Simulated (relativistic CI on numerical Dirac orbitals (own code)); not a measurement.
# Rn38+: q coefficients and field-shift factors

Method of calculation: Dirac-Coulomb-Breit CI, KLI orbitals optimised for each configuration, derivatives by finite differences, unscaled Slater integrals, QED left out (own radial code, finite nucleus).

CI space (outside the closed core [Ar] 3d10): 4s2.4p6.4d10.4f2, 4s2.4p6.4d9.4f3, 4s2.4p6.4d10.4f.5s, 4s2.4p5.4d10.4f3, 4s2.4p6.4d10.4f.5p, 4s2.4p6.4d10.5s2, 4s.4p6.4d10.4f3, 4s2.4p6.4d10.5s.5p. Levels of other configurations are missing.

With x = (α/α₀)² − 1 an excitation energy changes as ω = ω₀ + qx; K = 2q/ω₀ is the relative enhancement. Terms are leading LS components, so labels can repeat. The field-shift factor is F = δν/δ⟨r²⟩ for the transition from the lowest level.

Lowest level 4s2.4p6.4d10.4f2 3H_4.

```tsv
Level	ω₀ (cm⁻¹)	q (cm⁻¹)	K	F (GHz/fm²)
4s2.4p6.4d10.4f2 3F_2	30488	4898	0.321	0.713
4s2.4p6.4d10.4f2 3H_5	74118	73310	1.98	5.33
4s2.4p6.4d10.4f2 1G_4	91363	72720	1.59	5.55
4s2.4p6.4d10.4f2 3F_3	92996	74230	1.6	5.65
4s2.4p6.4d10.4f2 3P_0	115009	13310	0.232	2.53
4s2.4p6.4d10.4f2 3H_6	122581	95250	1.55	7.36
4s2.4p6.4d10.4f2 3P_2	138050	72120	1.04	6.23
4s2.4p6.4d10.4f2 3P_1	161123	75150	0.933	6.73
4s2.4p6.4d10.4f2 3F_4	173028	147800	1.71	11.1
4s2.4p6.4d10.4f2 1I_6	182832	123100	1.35	9.87
4s2.4p6.4d10.4f2 3P_2	224316	145300	1.3	11.7
4s2.4p6.4d10.4f2 1S_0	324321	135700	0.837	12.8
4s2.4p6.4d9.4f3 5H°_4	2072838	17110	0.0165	53.7
4s2.4p6.4d9.4f3 5H°_3	2072867	24180	0.0233	53.9
4s2.4p6.4d9.4f3 5G°_2	2080478	24850	0.0239	53.5
4s2.4p6.4d9.4f3 5I°_5	2093460	17890	0.0171	54.1
4s2.4p6.4d9.4f3 3D°_2	2109661	20890	0.0198	54.2
4s2.4p6.4d9.4f3 5K°_6	2113584	14920	0.0141	54.2
4s2.4p6.4d9.4f3 3L°_7	2114173	12480	0.0118	54.1
4s2.4p6.4d9.4f3 5D°_1	2119288	27140	0.0256	54.6
4s2.4p6.4d9.4f3 3F°_4	2136578	33400	0.0313	55.5
4s2.4p6.4d9.4f3 5H°_5	2137669	80650	0.0755	58.4
4s2.4p6.4d9.4f3 5F°_3	2144583	52980	0.0494	56.5
```

At this charge energies of transitions that change n are usually good to better than 1 %, and those within a shell (Δn = 0) to a few per cent. Terms inside the open d or f shell come out 10 to 20 % too wide with unscaled integrals.
